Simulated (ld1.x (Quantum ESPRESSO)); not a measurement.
**What the settings do to the TM potential of radium**

Base potential:

radium (Ra), norm-conserving Troullier–Martins (Kleinman–Bylander form), made with ld1.x (Quantum ESPRESSO) 7.5 (revPBE, scalar-relativistic). Core [Rn], reference 6d0 7s2 7p0. Waves: 7s (bound): rc 4.20 bohr; 7p (bound, empty): rc 3.30 bohr; 6d (bound, empty): rc 3.10 bohr. Local part: all-electron potential smoothed inside 2.65 bohr (lloc = -1). Core correction: a·sin(br)/r model core inside 2.70 bohr.

Cutoffs, loose and tight: the cutoffs (Ry, on a coarse ladder) from which the occupation-weighted sum of valence levels, in a spherical-Bessel basis at the reference potential, stays within 10 and 1 mRy of its value at 400 Ry. They do not see the model core or the augmentation charge, which bear on the density cutoff. Test errors are all-electron minus pseudo excitation energies from the reference, over the configurations 6d0 7s1 7p0; 6d0 7s1.5 7p0; 6d0 7s1 7p1; 6d1 7s1 7p0; 6d0 7s0 7p2; 6d0.5 7s1.5 7p0; 6d1 7s0 7p0. A dash means not determined; rows that change the core or the reference have their own tests. The largest error is taken over the tests solved by every variant that gives reliable tests at all: 6d0 7s1 7p0; 6d0 7s1.5 7p0; 6d0.5 7s1.5 7p0; 6d1 7s0 7p0; 6d1 7s1 7p0.

For the base: The cutoffs count occupied waves only; the empty 7p level needs 25 Ry at the loose tolerance.

A true bound ghost makes a file unfit for plane-wave use even where its test errors are small: the radial tests pick states by their node count and pass the ghost by. Where a test does run into it, the solver fails or the error is huge.

On the changes marked as counting shells twice: ld1.x takes every shell without a wave as core, so the model core holds the marked electrons as well and exchange and correlation see them twice. This cancels in the reference configuration, but the file is broken for other ones, and its errors say nothing about a proper core correction.

```csv
change,outcome,"cutoff, loose","cutoff, tight",bound ghosts,largest test error (meV)
base,generated,6 Ry,6 Ry,"s, p",-37
wave 6d (bound): rc 3.10 bohr becomes 6d (bound): rc 4.80 bohr,generated,6 Ry,6 Ry,"s, p",-36
core correction a·sin(br)/r model core inside 1.24 bohr,generated,6 Ry,6 Ry,"s, p",-38
functional PBEsol,generated,6 Ry,6 Ry,"s, p",-33
wave 7p (bound): rc 3.30 bohr becomes 7p (bound): rc 4.90 bohr,generated,6 Ry,6 Ry,"s, p",-37
"all radii but the core radius scaled by about 0.95 (s 4.00, p 3.14, d 2.94 bohr); local potential all-electron potential smoothed inside 2.52 bohr (lloc = -1)",generated,6 Ry,6 Ry,"p, s",-37
local potential all-electron potential smoothed inside 2.32 bohr (lloc = -1),generated,6 Ry,6 Ry,"s, p",-37
local potential the p channel,generated,6 Ry,8 Ry,s,-38
wave 7s (bound): rc 4.20 bohr becomes 7s (bound): rc 4.66 bohr,generated,6 Ry,6 Ry,"s, p",-32
"core [Xe] 4f14 5d10, valence charge 10; reference 6s2 6p6 6d0 7s1 7p0; waves now 6s (bound): rc 2.75 bohr; 6p (bound): rc 3.50 bohr; 6d (bound): rc 4.10 bohr; local potential the d channel; core correction a·sin(br)/r model core, default radius (core density twice the valence density) (7s counted twice)","generated, misses its reference levels by 0.84 eV",12 Ry,25 Ry,none,+1232
wave 7p (bound): rc 3.30 bohr becomes 7p (bound): rc 2.38 bohr,generated,6 Ry,6 Ry,"s, p",-37
```

Question: What comes out with this change to the base: type ultrasoft; waves now 7s (bound): rcut 3.65, rcutus 4.20 bohr; 7s channel at 0.45 Ry: rcut 3.65, rcutus 4.20 bohr; 7p (bound): rcut 2.85, rcutus 3.30 bohr; 7p channel at 0.4 Ry: rcut 2.85, rcutus 3.30 bohr; 6d (bound): rcut 2.70, rcutus 3.10 bohr; 6d channel at 0.6 Ry: rcut 2.70, rcutus 3.10 bohr; local potential all-electron potential smoothed inside 4.15 bohr (lloc = -1); augmentation PSQ, radius 2.85 bohr?

Answer: outcome: failed: run_pseudo: Errors in PS-KS equation. Cause: the pseudo-atom solver did not find the valence states with the expected number of nodes, which is the usual sign of a ghost state.

Run times: 12 timed runs behind this (1 unconverged or failed) lasted 1.4 to 5.7 s of wall time each (median 3.6 s), on one thread (processor not recorded).
